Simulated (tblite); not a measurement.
Compound: C₄H₇F₅N₂Si.
Atom-mapped SMILES: `[CH3:1][NH:2][SiH2:3]/[N:4]=[CH:5]/[C:6]([F:7])([F:8])[C:9]([F:10])([F:11])[F:12]` (hydrogens: H13, H14, H15 on C1; H16 on N2; H17, H18 on Si3; H19 on C5)

Computed with GFN2-xTB (tblite), gas phase: L-BFGS steps from a force-field or distance-geometry start until the largest atomic force falls under 0.01 eV/Å.

The end geometry, which sets the zero of energy:
```
atom  x, y, z in Å
C1     -3.7841   -0.0415    0.2953
N2     -2.3591   -0.2613    0.3089
Si3    -1.2039    0.9935    0.3093
N4      0.2613    0.0536    0.2372
C5      1.3748    0.2613    0.7313
C6      2.5223   -0.6951    0.4405
F7      2.1522   -1.9913    0.5190
F8      3.5340   -0.5287    1.3259
C9      3.0844   -0.4333   -0.9817
F10     3.4438    0.8495   -1.1048
F11     2.1715   -0.6835   -1.9157
F12     4.1545   -1.1755   -1.2502
H13    -4.3005   -0.8768    0.7707
H14    -4.1767    0.0766   -0.7202
H15    -4.0066    0.8669    0.8500
H16    -2.1005   -1.1443   -0.1074
H17    -1.1032    1.8785   -0.8594
H18    -1.3723    1.7852    1.5297
H19     1.6786    1.0939    1.3757
```

Problem. These geometries come from the run, each turned onto the end geometry. Order them by energy, lowest first.
A.
```
atom  x, y, z in Å
C1     -3.8536    0.0296    0.5966
N2     -2.4303   -0.2123    0.5991
Si3    -1.2962    0.8955   -0.0419
N4      0.1594   -0.0566   -0.0856
C5      1.2540    0.1009    0.4636
C6      2.3983   -0.8604    0.1804
F7      1.9933   -2.0014   -0.4089
F8      3.0329   -1.2137    1.3270
C9      3.4458   -0.1755   -0.7348
F10     3.9245    0.9198   -0.1356
F11     2.9000    0.2091   -1.8882
F12     4.4757   -0.9658   -1.0156
H13    -4.3317   -0.5169    1.4115
H14    -4.3180   -0.2691   -0.3479
H15    -4.0332    1.0924    0.7419
H16    -2.2149   -1.1977    0.5472
H17    -1.3987    1.2854   -1.4506
H18    -1.2837    2.0649    0.8400
H19     1.5469    0.8994    1.1559
```
B.
```
atom  x, y, z in Å
C1     -3.7926   -0.0413    0.3780
N2     -2.3682   -0.2622    0.3229
Si3    -1.2213    0.9975    0.2176
N4      0.2453    0.0597    0.1326
C5      1.3415    0.2437    0.6731
C6      2.4902   -0.7211    0.4159
F7      2.0943   -2.0118    0.4046
F8      3.4371   -0.6182    1.3800
C9      3.1636   -0.4036   -0.9455
F10     3.5625    0.8732   -0.9728
F11     2.3182   -0.5786   -1.9572
F12     4.2319   -1.1620   -1.1726
H13    -4.2878   -0.8821    0.8660
H14    -4.2329    0.0920   -0.6160
H15    -3.9863    0.8605    0.9547
H16    -2.1286   -1.1509   -0.0920
H17    -1.1748    1.8313   -0.9897
H18    -1.3470    1.8398    1.4092
H19     1.6254    1.0617    1.3452
```
C.
```
atom  x, y, z in Å
C1     -3.8192   -0.0017    0.5713
N2     -2.4034   -0.2492    0.4397
Si3    -1.2700    0.9437   -0.0194
N4      0.1857   -0.0107   -0.0455
C5      1.2661    0.1404    0.5337
C6      2.4107   -0.8281    0.2811
F7      1.9974   -2.0389   -0.1434
F8      3.1341   -1.0370    1.4085
C9      3.3608   -0.2369   -0.7922
F10     3.8501    0.9390   -0.3854
F11     2.7113   -0.0239   -1.9354
F12     4.3917   -1.0311   -1.0575
H13    -4.2442   -0.6413    1.3483
H14    -4.3606   -0.1778   -0.3640
H15    -3.9691    1.0380    0.8528
H16    -2.1982   -1.2109    0.2086
H17    -1.2855    1.5166   -1.3737
H18    -1.3339    2.0012    0.9929
H19     1.5466    0.9364    1.2337
```
D.
```
atom  x, y, z in Å
C1     -3.8086   -0.0230    0.5160
N2     -2.3871   -0.2521    0.4144
Si3    -1.2531    0.9769    0.0632
N4      0.2082    0.0339    0.0262
C5      1.3000    0.1895    0.5818
C6      2.4258   -0.8030    0.3291
F7      1.9781   -2.0408    0.0368
F8      3.2225   -0.9270    1.4182
C9      3.3004   -0.2972   -0.8487
F10     3.7431    0.9394   -0.5922
F11     2.5931   -0.2400   -1.9751
F12     4.3640   -1.0607   -1.0754
H13    -4.2636   -0.7772    1.1613
H14    -4.3046   -0.0524   -0.4609
H15    -3.9774    0.9582    0.9556
H16    -2.1762   -1.1856    0.0911
H17    -1.2458    1.6021   -1.2646
H18    -1.3486    1.9896    1.1170
H19     1.6004    0.9971    1.2601
```

Solution. B (0.002 eV), D (0.008 eV), C (0.014 eV), A (0.025 eV).

In the order of the answer:

```
step  E above end (eV)  largest force (eV/Å)  rms force component (eV/Å)  rms distance from end (Å)  rms bond change (Å)  bond most changed (Å)
 106             0.002                  0.02                       0.007                      0.113                0.001         Si3–H17 -0.001
  63             0.008                  0.04                       0.015                      0.364                0.001          N2–Si3 +0.003
  52             0.014                  0.07                       0.018                      0.491                0.001          N2–Si3 +0.003
   4             0.025                  0.05                       0.017                      0.650                0.002          N2–Si3 +0.004
```

The cost below is that of the whole relaxation. Hardware: AMD EPYC 7B13, 2 threads, shared host. Cost: 1.4 s wall, 2.9 s CPU.
